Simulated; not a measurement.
Reactions of `FCOC(F)[SiH3]`.

Program: an electronic-structure code. Geometries: PBE0-D4/def2-TZVP. ΔE: electronic, gas phase. CCSD(T)/CBS adds triple-zeta CCSD(T) − MP2 to the extrapolated MP2 energy (def2 sets, frozen cores). This one scheme is used for every species. Functionals use def2-TZVPP. B3LYP here is the variant with VWN-RPA as its local correlation; programs differ in this. def2 core potentials past Kr. For Br, Cd, Ga, In outer-core shells are correlated without core-valence functions, which leaves a few kJ/mol of doubt a bond. Scalar relativity is left out up to krypton. One conformer a species, not always the lowest. Close contacts that the SMILES don't draw, and that count in the energies: Ga···F 2.17 Å in `FC([SiH3])[O][GaH][Br]`.

```tsv
reaction	CCSD(T)/CBS(def2) (kJ/mol)
`FCOC(F)[SiH3]` + `[OH][Cd][F]` → `[F][Cd][O][SiH3]` + `FCOCF`	-132
`FCOC(F)[SiH3]` + `[OH][Ga]([OH])[Cl]` → `[OH][Ga]([Cl])[O][SiH3]` + `FCOCF`	?
`FCOC(F)[SiH3]` + `[AlH2][NH][SiH3]` → `[AlH2][N]([SiH3])[SiH3]` + `FCOCF`	-83
`FCOC(F)[SiH3]` + `N[SiH](O)F` → `N[SiH](F)OCF` + `OC(F)[SiH3]`	14
`FCOC(F)[SiH3]` + H–F → `FCOC(F)F` + SiH₄	?
`FCOC(F)[SiH3]` + `[OH][In]([SH])[O][SiH3]` → `[SiH3][O][In]([SH])[O][SiH3]` + `FCOCF`	?
`FCOC(F)[SiH3]` + `[OH][GaH][Br]` → `FC([SiH3])[O][GaH][Br]` + `OCF`	6
`FCOC(F)[SiH3]` + `O[SiH3]` → `FC([SiH3])O[SiH3]` + `OCF`	10
`FCOC(F)[SiH3]` + `C[SiH2]O` → `C[SiH2]O[SiH3]` + `FCOCF`	-135
`FCOC(F)[SiH3]` + `CC(=O)O` → `CC(=O)O[SiH3]` + `FCOCF`	-110
```

(1) Fill in the missing values. (Estimate.)

Largest T1 diagnostic: 0.017, for `[OH][Cd][F]`.

## Answers

(1) The calculation gave: `FCOC(F)[SiH3]` + `[OH][Ga]([OH])[Cl]` → `[OH][Ga]([Cl])[O][SiH3]` + `FCOCF`: -127.3 kJ/mol; `FCOC(F)[SiH3]` + H–F → `FCOC(F)F` + SiH₄: +10.0 kJ/mol; `FCOC(F)[SiH3]` + `[OH][In]([SH])[O][SiH3]` → `[SiH3][O][In]([SH])[O][SiH3]` + `FCOCF`: -130.5 kJ/mol.

Wall times of runs on species here (2 to 13 atoms): PBE0-D4/def2-TZVPP single point (25 runs), 0.15 to 9.5 s each on 2 to 4 threads, plus one NVIDIA H100 GPU for 2 of the runs; PBE0-D4/def2-TZVP vibrational analysis (20 runs), 1.2 s to 6.1 min each on 2 to 4 threads, plus one NVIDIA H100 GPU for one of the runs. They ran on various AMD EPYC, Arm Neoverse and Intel Xeon processors (where recorded). Some hosts and some GPUs were shared, so the times are rough. The program was a development build.
